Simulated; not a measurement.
One start relaxed at several levels (unnamed code in def2-TZVP with def2 ECPs; correlated levels with the program's default frozen cores; the program runs unrestricted): [HgBr]+, multiplicity 3.

```xyz
2

Hg    -0.7663    -0.6115    -0.6520
Br     0.7663     0.6115     0.6520
```
Charge +1, spin multiplicity 3.

MP2 started from a stationary point reached with r2SCANh/def2-TZVP with def2 ECPs; CCSD(T) started from a stationary point reached with r2SCANh/def2-TZVP with def2 ECPs. Bonds are judged by distance (1.2 times the sum of covalent radii, 1.32 for bridging hydrogen, 1.5 where pieces are held stiffly; atoms across a flat four-ring of two O, N, S or halogen bridges, and doubly bridged s-block atoms, are not joined).

The multiplicity alone is fixed; the levels may sit in different spatial states.

```
level      first stationary point  lowering from it (kcal/mol)  final structure  point group  Br–Hg bonds (Å)  lowest mode (cm⁻¹)  rough cost (core-s, shared machine)
---------  ----------------------  ---------------------------  ---------------  -----------  ---------------  ------------------  -----------------------------------
r2SCANh                   minimum                          0.0       same bonds          C∞v            2.798                 116                                  100
CAM-B3LYP                 minimum                          0.0       same bonds          C∞v            2.826                 117                                   80
MP2                       minimum                          0.0       same bonds          C∞v            2.753                 127       100 (from a pre-relaxed start)
CCSD(T)                   minimum                          0.0       same bonds          C∞v       (withheld)          (withheld)      5000 (from a pre-relaxed start)
```

Task: Estimate the withheld CCSD(T) entries.

Result: 
- CCSD(T), Br–Hg bonds (Å): 2.792
- CCSD(T), lowest mode (cm⁻¹): 122

Spin–orbit coupling is left out, which matters for heavy atoms.
r2SCANh: At this level the state lies 21.4 kcal/mol above the end found at multiplicity 1.
r2SCANh, CAM-B3LYP: At the end point <S²> = 2.01.
CAM-B3LYP: At this level the state lies 20.2 kcal/mol above the end found at multiplicity 1.
MP2: At this level the state lies 24.5 kcal/mol above the end found at multiplicity 1.
MP2, CCSD(T): At the end point <S²> of the reference = 2.02.
CCSD(T): At this level the state lies 23.9 kcal/mol above the end found at multiplicity 1.
CCSD(T): Frozen orbitals beyond the core potentials: 9.
